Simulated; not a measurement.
# Nudged elastic band run: Cl₂FGe₂H₅

Input:

```yaml
crystal:
  periodic: [false, false, false]
  atoms:
    - { symbol: Ge, position_ang: [0.375727, -0.165916, 0.024644] }
    - { symbol: H, position_ang: [0.821556, -0.148259, 1.479535] }
    - { symbol: Cl, position_ang: [2.176501, 0.00806, -1.172586] }
    - { symbol: Cl, position_ang: [-0.706027, 1.722475, -0.27816] }
    - { symbol: Ge, position_ang: [-1.009702, -2.026541, -0.783765] }
    - { symbol: H, position_ang: [-1.384255, -2.911538, 0.404043] }
    - { symbol: H, position_ang: [-2.252783, -1.439935, -1.450388] }
    - { symbol: H, position_ang: [-0.184225, -2.822193, -1.798051] }
    - { symbol: F, position_ang: [-2.473166, -0.170686, 1.507633] }
    - { symbol: H, position_ang: [-2.456827, 0.664931, 1.156193] }
basis:
  gaussian: { orbitals: def2-SVP }
hamiltonian:
  xc: hf
neb:
  order_check: false
  images: 5
  f_tol: 0.03
  max_iterations: 60
  final_atoms:
    - { symbol: Ge, position_ang: [-0.22911008, 0.18669869, -0.78746347] }
    - { symbol: H, position_ang: [-1.10086304, -0.51808111, 3.70961249] }
    - { symbol: Cl, position_ang: [1.88962418, 0.23777253, -0.4501633] }
    - { symbol: Cl, position_ang: [-0.67871372, 1.52620885, -2.40247989] }
    - { symbol: Ge, position_ang: [-1.11232428, -2.06983452, -1.12209105] }
    - { symbol: H, position_ang: [-0.79675027, -2.88889739, 0.12779313] }
    - { symbol: H, position_ang: [-2.61904667, -1.95377674, -1.34650088] }
    - { symbol: H, position_ang: [-0.41505854, -2.64918739, -2.35188623] }
    - { symbol: F, position_ang: [-0.92372703, 0.91568701, 0.60574822] }
    - { symbol: H, position_ang: [-1.10723154, -0.07619193, 3.10652896] }
  initial_path:
    images:
      - { positions_ang: [[0.375727, -0.165916, 0.024644], [0.821556, -0.148259, 1.479535], [2.176501, 0.00806, -1.172586], [-0.706027, 1.722475, -0.27816], [-1.009702, -2.026541, -0.783765], [-1.384255, -2.911538, 0.404043], [-2.252783, -1.439935, -1.450388], [-0.184225, -2.822193, -1.798051], [-2.473166, -0.170686, 1.507633], [-2.456827, 0.664931, 1.156193]] }
      - { positions_ang: [[0.24604815, -0.10523973, 0.00507028], [0.5924557, -0.11028769, 1.60619389], [2.12293626, 0.03603246, -1.09238561], [-0.85656443, 1.75427294, -0.39833781], [-1.05766674, -2.00103663, -0.78901442], [-1.50258629, -2.84580395, 0.40771954], [-2.26963933, -1.47401145, -1.55212913], [-0.17487753, -2.83682684, -1.71648382], [-2.26130104, -0.13076944, 1.249326], [-1.93200574, 0.42406833, 1.36913909]] }
      - { positions_ang: [[0.11636929, -0.04456347, -0.01450345], [0.3633554, -0.07231638, 1.73285278], [2.06937152, 0.06400493, -1.01218522], [-1.00710186, 1.78607088, -0.51851561], [-1.10563149, -1.97553226, -0.79426385], [-1.62091758, -2.78006989, 0.41139608], [-2.28649567, -1.5080879, -1.65387027], [-0.16553005, -2.85146069, -1.63491664], [-2.04943609, -0.09085288, 0.991019], [-1.40718448, 0.18320566, 1.58208519]] }
      - { positions_ang: [[-0.01330956, 0.0161128, -0.03407717], [0.13425511, -0.03434507, 1.85951166], [2.01580678, 0.09197739, -0.93198483], [-1.15763929, 1.81786882, -0.63869342], [-1.15359623, -1.9500279, -0.79951327], [-1.73924888, -2.71433584, 0.41507262], [-2.303352, -1.54216435, -1.7556114], [-0.15618258, -2.86609453, -1.55334946], [-1.83757113, -0.05093632, 0.73271199], [-0.88236321, -0.05765702, 1.79503128]] }
      - { positions_ang: [[-0.08524307, 0.07297476, -0.28520594], [-0.27745094, -0.19559042, 2.47621194], [1.97374592, 0.14057577, -0.77137765], [-0.99799743, 1.72064883, -1.22662224], [-1.13983891, -1.98996344, -0.9070392], [-1.42508268, -2.77252302, 0.31931279], [-2.40858356, -1.67936848, -1.61924123], [-0.24247457, -2.79379215, -1.81952839], [-1.53295643, 0.27127146, 0.69039074], [-0.95731932, -0.06383532, 2.23219718]] }
      - { positions_ang: [[-0.15717657, 0.12983672, -0.5363347], [-0.68915699, -0.35683576, 3.09291222], [1.93168505, 0.18917415, -0.61077047], [-0.83835557, 1.62342884, -1.81455107], [-1.1260816, -2.02989898, -1.01456512], [-1.11091647, -2.83071021, 0.22355296], [-2.51381512, -1.81657261, -1.48287106], [-0.32876655, -2.72148977, -2.08570731], [-1.22834173, 0.59347923, 0.64806948], [-1.03227543, -0.07001362, 2.66936307]] }
      - { positions_ang: [[-0.22911008, 0.18669869, -0.78746347], [-1.10086304, -0.51808111, 3.70961249], [1.88962418, 0.23777253, -0.4501633], [-0.67871372, 1.52620885, -2.40247989], [-1.11232428, -2.06983452, -1.12209105], [-0.79675027, -2.88889739, 0.12779313], [-2.61904667, -1.95377674, -1.34650088], [-0.41505854, -2.64918739, -2.35188623], [-0.92372703, 0.91568701, 0.60574822], [-1.10723154, -0.07619193, 3.10652896]] }
```

Run as:

```bash
$ dft run input.yaml --threads 4 --pin off --max-ram 5120MiB --backend cpu --events-out ev --progress --plain --runs-dir out
```

Output, in part (warnings, iteration lines, the closing report on the highest movable image, with atoms numbered from 0):

```
NEB end point (image 0): max|allowed force component| = 1.184e-2 eV/Å (the criterion of neb.relax_end_points is 1.000e-2)
NEB end point (image 6): max|allowed force component| = 1.956e-2 eV/Å (the criterion of neb.relax_end_points is 1.000e-2)
NEB iter   1: max|band force component| = 4.008e1 eV/Å  barrier→ = 4.6186 eV  barrier← = 4.7723 eV  Δτ_max = 0.2000 Å  (240 SCF iters)
NEB iter   2: max|band force component| = 3.323e0 eV/Å  barrier→ = 3.5773 eV  barrier← = 3.7310 eV  Δτ_max = 0.2000 Å  (175 SCF iters)
NEB iter   3: max|band force component| = 3.051e0 eV/Å  barrier→ = 2.7181 eV  barrier← = 2.8718 eV  Δτ_max = 0.2000 Å  (172 SCF iters)
NEB iter   4: max|band force component| = 1.297e0 eV/Å  barrier→ = 1.8575 eV  barrier← = 2.0113 eV  Δτ_max = 0.2000 Å  (165 SCF iters)
NEB iter   5: max|band force component| = 8.273e-1 eV/Å  barrier→ = 1.3617 eV  barrier← = 1.5154 eV  Δτ_max = 0.2000 Å  (165 SCF iters)
NEB iter   6: max|band force component| = 1.852e0 eV/Å  barrier→ = 1.1111 eV  barrier← = 1.2648 eV  Δτ_max = 0.0982 Å  (165 SCF iters)
NEB iter   7: max|band force component| = 1.411e0 eV/Å  barrier→ = 1.0564 eV  barrier← = 1.2101 eV  CI = image 2  Δτ_max = 0.2000 Å  (168 SCF iters)
NEB iter   8: max|band force component| = 2.692e0 eV/Å  barrier→ = 1.3286 eV  barrier← = 1.4823 eV  CI = image 2  Δτ_max = 0.1006 Å  (167 SCF iters)
NEB iter   9: max|band force component| = 3.137e0 eV/Å  barrier→ = 1.4364 eV  barrier← = 1.5902 eV  CI = image 2  Δτ_max = 0.2000 Å  (171 SCF iters)
NEB iter  10: max|band force component| = 3.307e0 eV/Å  barrier→ = 1.7639 eV  barrier← = 1.9176 eV  CI = image 2  Δτ_max = 0.2000 Å  (159 SCF iters)
NEB iter  11: max|band force component| = 2.474e0 eV/Å  barrier→ = 2.2038 eV  barrier← = 2.3575 eV  CI = image 2  Δτ_max = 0.2000 Å  (169 SCF iters)
NEB iter  12: max|band force component| = 5.635e-1 eV/Å  barrier→ = 2.5739 eV  barrier← = 2.7276 eV  CI = image 2  Δτ_max = 0.1972 Å  (169 SCF iters)
NEB iter  13: max|band force component| = 4.312e-1 eV/Å  barrier→ = 2.5653 eV  barrier← = 2.7190 eV  CI = image 2  Δτ_max = 0.0677 Å  (172 SCF iters)
NEB iter  14: max|band force component| = 1.894e-1 eV/Å  barrier→ = 2.5513 eV  barrier← = 2.7050 eV  CI = image 2  Δτ_max = 0.0324 Å  (165 SCF iters)
NEB iter  15: max|band force component| = 1.555e-1 eV/Å  barrier→ = 2.5462 eV  barrier← = 2.6999 eV  CI = image 2  Δτ_max = 0.0506 Å  (166 SCF iters)
NEB iter  16: max|band force component| = 8.779e-2 eV/Å  barrier→ = 2.5423 eV  barrier← = 2.6960 eV  CI = image 2  Δτ_max = 0.0699 Å  (166 SCF iters)
NEB iter  17: max|band force component| = 1.518e-1 eV/Å  barrier→ = 2.5351 eV  barrier← = 2.6888 eV  CI = image 2  Δτ_max = 0.0350 Å  (171 SCF iters)
NEB iter  18: max|band force component| = 1.544e-1 eV/Å  barrier→ = 2.5322 eV  barrier← = 2.6860 eV  CI = image 2  Δτ_max = 0.0175 Å  (166 SCF iters)
NEB iter  19: max|band force component| = 1.336e-1 eV/Å  barrier→ = 2.5307 eV  barrier← = 2.6844 eV  CI = image 2  Δτ_max = 0.0175 Å  (176 SCF iters)
NEB iter  20: max|band force component| = 9.938e-2 eV/Å  barrier→ = 2.5291 eV  barrier← = 2.6828 eV  CI = image 2  Δτ_max = 0.0175 Å  (159 SCF iters)
NEB iter  21: max|band force component| = 6.996e-2 eV/Å  barrier→ = 2.5276 eV  barrier← = 2.6813 eV  CI = image 2  Δτ_max = 0.0175 Å  (159 SCF iters)
NEB iter  22: max|band force component| = 6.926e-2 eV/Å  barrier→ = 2.5261 eV  barrier← = 2.6798 eV  CI = image 2  Δτ_max = 0.0350 Å  (159 SCF iters)
NEB iter  23: max|band force component| = 6.721e-2 eV/Å  barrier→ = 2.5233 eV  barrier← = 2.6770 eV  CI = image 2  Δτ_max = 0.0350 Å  (168 SCF iters)
NEB iter  24: max|band force component| = 9.334e-2 eV/Å  barrier→ = 2.5206 eV  barrier← = 2.6743 eV  CI = image 2  Δτ_max = 0.0175 Å  (166 SCF iters)
NEB iter  25: max|band force component| = 7.881e-2 eV/Å  barrier→ = 2.5193 eV  barrier← = 2.6730 eV  CI = image 2  Δτ_max = 0.0175 Å  (160 SCF iters)
NEB iter  26: max|band force component| = 6.057e-2 eV/Å  barrier→ = 2.5181 eV  barrier← = 2.6718 eV  CI = image 2  Δτ_max = 0.0175 Å  (168 SCF iters)
NEB iter  27: max|band force component| = 5.014e-2 eV/Å  barrier→ = 2.5170 eV  barrier← = 2.6707 eV  CI = image 2  Δτ_max = 0.0350 Å  (167 SCF iters)
NEB iter  28: max|band force component| = 4.269e-2 eV/Å  barrier→ = 2.5148 eV  barrier← = 2.6685 eV  CI = image 2  Δτ_max = 0.0350 Å  (175 SCF iters)
NEB iter  29: max|band force component| = 8.500e-2 eV/Å  barrier→ = 2.5129 eV  barrier← = 2.6666 eV  CI = image 2  Δτ_max = 0.0175 Å  (167 SCF iters)
NEB iter  30: max|band force component| = 7.548e-2 eV/Å  barrier→ = 2.5120 eV  barrier← = 2.6657 eV  CI = image 2  Δτ_max = 0.0175 Å  (158 SCF iters)
NEB iter  31: max|band force component| = 4.689e-2 eV/Å  barrier→ = 2.5112 eV  barrier← = 2.6649 eV  CI = image 2  Δτ_max = 0.0175 Å  (158 SCF iters)
NEB iter  32: max|band force component| = 4.126e-2 eV/Å  barrier→ = 2.5105 eV  barrier← = 2.6642 eV  CI = image 2  Δτ_max = 0.0350 Å  (158 SCF iters)
NEB iter  33: max|band force component| = 4.552e-2 eV/Å  barrier→ = 2.5092 eV  barrier← = 2.6629 eV  CI = image 2  Δτ_max = 0.0175 Å  (166 SCF iters)
NEB iter  34: max|band force component| = 4.651e-2 eV/Å  barrier→ = 2.5086 eV  barrier← = 2.6623 eV  CI = image 2  Δτ_max = 0.0175 Å  (159 SCF iters)
NEB iter  35: max|band force component| = 5.127e-2 eV/Å  barrier→ = 2.5082 eV  barrier← = 2.6619 eV  CI = image 2  Δτ_max = 0.0088 Å  (158 SCF iters)
NEB iter  36: max|band force component| = 3.541e-2 eV/Å  barrier→ = 2.5079 eV  barrier← = 2.6617 eV  CI = image 2  Δτ_max = 0.0088 Å  (132 SCF iters)
NEB iter  37: max|band force component| = 3.445e-2 eV/Å  barrier→ = 2.5078 eV  barrier← = 2.6615 eV  CI = image 2  Δτ_max = 0.0088 Å  (133 SCF iters)
NEB iter  38: max|band force component| = 3.316e-2 eV/Å  barrier→ = 2.5076 eV  barrier← = 2.6613 eV  CI = image 2  Δτ_max = 0.0175 Å  (131 SCF iters)
NEB iter  39: max|band force component| = 3.201e-2 eV/Å  barrier→ = 2.5072 eV  barrier← = 2.6610 eV  CI = image 2  Δτ_max = 0.0175 Å  (159 SCF iters)
NEB iter  40: max|band force component| = 3.272e-2 eV/Å  barrier→ = 2.5070 eV  barrier← = 2.6607 eV  CI = image 2  Δτ_max = 0.0088 Å  (157 SCF iters)
NEB iter  41: max|band force component| = 2.999e-2 eV/Å  barrier→ = 2.5069 eV  barrier← = 2.6606 eV  CI = image 2  Δτ_max = 0.0000 Å  (317 SCF iters)
Total energy: -140715.19138717 eV, -5171.1879032961 hartree
Atom 0 at    -0.279949    -0.025370    -0.043966 Å, force    -0.008914    -0.001396     0.005342 eV/Å
Atom 1 at     0.039779     0.311043     1.685610 Å, force     0.001252    -0.000602     0.000164 eV/Å
Atom 2 at     1.912432    -0.231266    -0.147311 Å, force     0.001830    -0.000829     0.000462 eV/Å
Atom 3 at    -0.634536     1.873668    -0.961077 Å, force     0.000908    -0.000076    -0.000880 eV/Å
Atom 4 at    -1.195851    -2.100513    -0.949129 Å, force    -0.000802     0.001542    -0.001222 eV/Å
Atom 5 at    -1.172102    -3.111547     0.196363 Å, force     0.002950    -0.001517     0.000071 eV/Å
Atom 6 at    -2.619969    -1.804942    -1.406936 Å, force    -0.000137    -0.001852     0.002282 eV/Å
Atom 7 at    -0.307332    -2.560239    -2.103756 Å, force    -0.000689     0.001618    -0.001378 eV/Å
Atom 8 at    -1.966937     0.088827     1.110486 Å, force     0.009847     0.004393    -0.004217 eV/Å
Atom 9 at    -0.868736     0.270736     1.708812 Å, force    -0.006244    -0.001281    -0.000625 eV/Å
Dipole moment:    -0.085071    -0.465803    -0.015133 e Å
```

It converged. Neighbouring images differ by up to 2.4 eV, so the band resolves the path poorly. A vibrational analysis at the climbing image gives one clearly imaginary mode, 1475i cm⁻¹: a first-order saddle point. The orbitals stay closed-shell, which can raise the energy where a bond breaks towards radicals; this wasn't checked here.

Final band (atoms are numbered from 1 in the order of the input):

| image | path coordinate (Å) | energy (eV) | Ge1–H2 (Å) | F9–H10 (Å) | Ge1–F9 (Å) |
| --- | --- | --- | --- | --- | --- |
| 0 | 0.00 | 0.00 | 1.52 | 0.91 | 3.21 |
| 1 | 1.64 | 0.14 | 1.53 | 0.90 | 3.01 |
| 2 | 3.28 | 2.51 | 1.79 | 1.26 | 2.05 |
| 3 | 4.67 | 0.46 | 2.88 | 1.97 | 1.74 |
| 4 | 6.06 | -0.11 | 3.95 | 2.43 | 1.72 |
| 5 | 7.45 | -0.15 | 4.72 | 2.70 | 1.72 |
| 6 | 8.85 | -0.15 | 4.63 | 2.70 | 1.72 |

The run took 7.2 min on 4 threads of Arm Neoverse V1, on a shared host, peak memory 0.44 GiB.
